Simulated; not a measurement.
Species: the copper ion Cu+. Configuration: [Ar] 3d10 (the NIST ground configuration). Method: scalar-relativistic Kohn-Sham, r2SCAN, spin-polarised, spherical densities, finite nucleus; meta-GGA in the generalised Kohn-Sham scheme; Fermi nuclear charge, rms radius 3.8823 fm; computed with a radial shooting solver on a logarithmic mesh with Libxc functionals.

Unscreened Slater integrals over Kohn-Sham orbitals (cm^-1). They are taken over the spin-up orbitals.

integral    value
F0(3d,3d)  207200
F2(3d,3d)   92209
F4(3d,3d)   56719
F0(3d,3p)  231950
F2(3d,3p)  106660
G1(3d,3p)  131920
G3(3d,3p)   79286
F0(3d,3s)  236930
G2(3d,3s)   99302
F0(3p,3p)  264540
F2(3p,3p)  131860
F0(3p,3s)  270820
G1(3p,3s)  179100
F0(3s,3s)  277680

The run behind this took 0.14 s of wall time on one thread (processor not recorded).
